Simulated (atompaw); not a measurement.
# Building the PAW (atompaw) potential for mendelevium (Md) (PBE, scalar-relativistic).

* Element: Md
* Generator: atompaw 4.2.0.5
* Type: PAW
* Functional: PBE
* Relativity: scalar-relativistic
* Frozen core: [Xe] 4f14 5d10 5f12
* Valence charge: 11
* Reference configuration: 6s2 6p6 6d1 7s2 7p0
* Partial waves: 6s (bound): rc 1.35 bohr; 7s (bound): rc 2.95 bohr; 6p (bound): rc 2.70 bohr; 7p (bound, empty): rc 2.95 bohr; 6d (bound): rc 2.45 bohr; 6d channel at 1.85 Ry: rc 2.45 bohr; 6f channel at 0.05 Ry: rc 2.95 bohr; 6f channel at 1.5 Ry: rc 2.95 bohr
* Local potential: ultrasoft scheme with l = 4 at 1 Ry, radius 2.05 bohr
* Core correction: smooth core density matched at 2.30 bohr
* Augmentation charge: sinc compensation charge, radius 2.85 bohr; PAW radius 2.95 bohr; waves and projectors: custom rrkj gramschmidtortho

(1) Does this generation succeed?

Answers

(1) No. atompaw 4.2.0.5 stopped with "atompaw: The overlap operator has at least one negative eigenvalue!": the overlap operator built from these waves and projectors is not positive definite.

Timing: the atompaw run behind this lasted 12 s of wall time on one thread (processor not recorded).
